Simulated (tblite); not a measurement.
Compound: C8H13FO.
Cartesian coordinates in Å at the GFN2-xTB level; atoms count from 1:
```xyz
23
C8H13FO angstrom
C      2.5739    0.3906   -0.7247
O      1.4756   -0.4957   -0.6082
C      0.8343   -0.5367    0.6094
F      1.7516   -1.0342    1.5645
C      0.3727    0.8213    1.1680
C     -0.3588    1.6463    0.1538
C     -1.4957    1.2773   -0.4145
C     -2.1992   -0.0146   -0.1260
C     -1.3597   -1.2403   -0.5053
C     -0.2797   -1.5803    0.5165
H      3.0565    0.1351   -1.6658
H      3.2810    0.2514    0.0973
H      2.2432    1.4325   -0.7579
H     -0.2730    0.6115    2.0248
H      1.2508    1.3544    1.5354
H      0.0894    2.5948   -0.1086
H     -1.9601    1.9283   -1.1417
H     -3.1371   -0.0430   -0.6822
H     -2.4433   -0.0693    0.9397
H     -2.0196   -2.1063   -0.5908
H     -0.8898   -1.0743   -1.4755
H      0.1974   -2.5218    0.2372
H     -0.7148   -1.7000    1.5107
```

Calculated harmonic vibrations of the isolated species, GFN2-xTB (tblite), most abundant isotopes, no scaling. Against measured fundamentals such values can be off by several per cent, at times by over 20. One conformer, not necessarily the lowest.

Harmonic wavenumbers (cm⁻¹): 89.1, 123.4, 134.4, 192.0, 227.2, 265.3, 269.7, 305.4, 373.0, 397.5, 427.6, 495.5, 505.9, 555.8, 645.3, 735.8, 785.8, 861.1, 876.0, 890.9, 912.9, 938.7, 954.7, 984.8, 1008.7, 1070.5, 1079.2, 1106.3, 1125.0, 1128.5, 1137.8, 1150.1, 1200.6, 1222.8, 1247.2, 1254.0, 1267.1, 1299.3, 1326.8, 1343.6, 1347.3, 1365.5, 1397.9, 1461.6, 1468.7, 1470.9, 1474.9, 1480.5, 1487.9, 1724.2, 2940.8, 2944.7, 2959.9, 2961.9, 2972.4, 2980.1, 2992.6, 2996.3, 2999.8, 3005.3, 3027.9, 3056.6, 3074.8.

A = 1975, B = 1157, C = 983.4 MHz; mass 144.095 u (most abundant isotopes); point group C1, symmetry number 1.

Q: Zero-point energy?

A: ½Σν̃ = 42754 cm⁻¹ = 122.24 kcal/mol.

Q: Entropy at 400 K, 1 bar (ideal gas, RRHO, classical rotation)?

A: Translation 42.29, rotation 30.23, vibration 37.23: S = 109.7 cal/(mol K).

Q: And Cp and H(400 K) − H(0)?

A: Cp = 53.60 cal/(mol K), of which vibrations give 45.65 (their classical limit is 63 R = 125.2); H(400 K) − H(0) = 11.67 kcal/mol without the zero-point energy, 8.49 from vibrations.

Q: Which modes carry the vibrational entropy at 400 K?

A: 89.1 cm⁻¹: 4.26; 123.4 cm⁻¹: 3.62; 134.4 cm⁻¹: 3.45; 192.0 cm⁻¹: 2.76; 227.2 cm⁻¹: 2.44; 265.3 cm⁻¹: 2.15 cal/(mol K); the other 57 give 18.54 together.

Q: How do the functions run with temperature in this model?

A: 
```tsv
T (K)	S (cal/(mol K))	Cp (cal/(mol K))	H − H(0) (kcal/mol)	G − H(0) (kcal/mol)	ln q(vib)
50	57.1	11.0	0.44	-2.42	0.14
100	66.7	17.3	1.15	-5.52	0.84
298.15	96.0	40.8	6.86	-21.75	5.39
373.15	106.1	50.3	10.28	-29.33	7.34
500	122.9	64.8	17.61	-43.86	10.76
750	153.4	85.2	36.54	-78.49	17.66
1000	179.8	98.3	59.59	-120.21	24.34
```

q(vib) and H(0) count from the zero-point level.

Hindered rotation and anharmonicity are outside this model. Other conformers, if any are populated, would add a mixing term that is left out. The structure is chiral; the term R ln 2 for an equal mix with its mirror image is left out.

Hardware: an Intel Xeon at 2.50 GHz with one thread, no GPU (shared host). Cost: 3.3 s. The figure is for the frequency step alone.
